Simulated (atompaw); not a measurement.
**PBE PAW (atompaw) dataset for Ag, scalar-relativistic all-electron reference.**

Ag (Z = 47), PAW, made with atompaw 4.2.0.5 (PBE, scalar-relativistic). Core [Ar] 3d10, reference 4s2 4p6 4d10 5s1 5p0. Waves: 4s (bound): rc 1.15 bohr; 5s (bound): rc 2.05 bohr; 4p (bound): rc 1.65 bohr; 5p (bound, empty): rc 2.05 bohr; 4d (bound): rc 0.40 bohr; 4d channel at 1.45 Ry: rc 2.05 bohr. Local part: troulliermartins scheme with l = 3 at 0 Ry, radius 1.45 bohr. Core correction: smooth core density matched at 1.20 bohr. Augmentation charge: gaussian compensation charge, radius 1.75 bohr; PAW radius 2.05 bohr; waves and projectors: custom rrkj gramschmidtortho.

All-electron outer shells of the reference configuration (PBE, scalar-relativistic, ld1.x):

| shell | level (eV) | outermost node (bohr) | outermost maximum (bohr) |
| --- | --- | --- | --- |
| 3p | -557.49 | 0.15 | 0.32 |
| 3d | -358.48 | – | 0.27 |
| 4s | -95.05 | 0.44 | 0.82 |
| 4p | -58.57 | 0.44 | 0.87 |
| 4d | -7.44 | 0.43 | 1.04 |
| 5s | -4.40 | 1.11 | 2.49 |
| 5p | -0.74 | 1.25 | 3.86 |

Question: Does this generation succeed?

Answer: No. atompaw 4.2.0.5 stopped with "atompaw: The overlap operator has at least one negative eigenvalue!": the overlap operator built from these waves and projectors is not positive definite. The 4d radius of 0.40 bohr lies inside the outermost node of the all-electron wave at 0.43 bohr.

Time and hardware: the atompaw run behind this lasted 3 s of wall time on one thread (processor not recorded).
